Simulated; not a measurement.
Cd3+, configuration [Ar] 3d10 4s1 4p6 4d9 5p1 (not the ground configuration). Calculated with a radial shooting solver on a logarithmic mesh with Libxc functionals: scalar-relativistic Kohn-Sham, r2SCAN, spin-polarised, spherical densities, finite nucleus; open shells are filled with parallel spins first (spin-orbit coupling, left out, can overturn this in heavy ions); meta-GGA in the generalised Kohn-Sham scheme; Fermi nuclear charge, rms radius 4.6087 fm.

Radial electron density D(r) = 4 pi r^2 rho(r):

```
   r/bohr * D(r) (the largest magnitude, 77.8, reaches the edge; | marks zero)
 0.002828 |     *
 0.003266 |      *
 0.003772 |        *
 0.004356 |          *
 0.005031 |            *
 0.005764 |               *
 0.006657 |                  *
 0.007688 |                      *
 0.008878 |                          *
  0.01017 |                             *
  0.01175 |                                 *
  0.01357 |                                     *
  0.01567 |                                        *
  0.01809 |                                          *
  0.02073 |                                           *
  0.02394 |                                          *
  0.02765 |                                         *
  0.03193 |                                       *
  0.03658 |                                     *
  0.04225 |                                    *
  0.04879 |                                      *
  0.05635 |                                         *
  0.06508 |                                             *
  0.07456 |                                                  *
  0.08611 |                                                      *
  0.09945 |                                                      *
   0.1148 |                                                   *
   0.1316 |                                             *
    0.152 |                                        *
   0.1755 |                                     *
   0.2027 |                                     *
   0.2341 |                                         *
   0.2682 |                                           *
   0.3097 |                                          *
   0.3577 |                                    *
   0.4131 |                           *
   0.4732 |                  *
   0.5465 |             *
   0.6312 |           *
    0.729 |            *
   0.8419 |             *
   0.9645 |            *
    1.114 |          *
    1.286 |      *
    1.486 |    *
    1.702 |  *
    1.966 | *
     2.27 |*
    2.622 |*
    3.028 *
    3.469 *
    4.006 *
    4.627 *
    5.343 *
    6.122 *
     7.07 *
```

D(r) has 4 maxima, at r = 0.0214, 0.0940, 0.279, 0.842 bohr, and minima at 0.0419, 0.183, 0.626 bohr, inside which lie 2.00, 11.15, 29.07 electrons.

Run time: the calculation behind this took 4.4 s on one thread (processor not recorded).
